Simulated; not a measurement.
Task: Coherent X-ray form factor from a spherical all-electron density. Calculated with a radial shooting solver on a logarithmic mesh with Libxc functionals: scalar-relativistic Kohn-Sham, r2SCAN, spin-polarised, spherical densities, finite nucleus; meta-GGA in the generalised Kohn-Sham scheme; Fermi nuclear charge, rms radius of each element as measured or else 0.836 A^(1/3) + 0.57 fm.

sin(theta)/lambda (1/angstrom),f0 (electrons)
0.05,84.657
0.1,83.645
0.15,82.017
0.2,79.856
0.25,77.263
0.3,74.352
0.4,68.024
0.5,61.664
0.6,55.801
0.8,46.331
1,39.536
1.25,33.279
1.5,28.275
2,20.592

The species is in the configuration that NIST lists as its ground one. Which atom or ion scatters so?

Result: The mendelevium ion Md16+, [Hg] 5f5. Extrapolating in s^2 from the first two rows gives f0(0) = 85.0, near the electron count 85; among species with that count, the fall with angle is slower the higher Z, and the table is that of Z = 101; from so few rows the species is fixed only to a neighbour or two.

Run time: the calculation behind this took 0.36 s of wall time on one thread (processor not recorded).
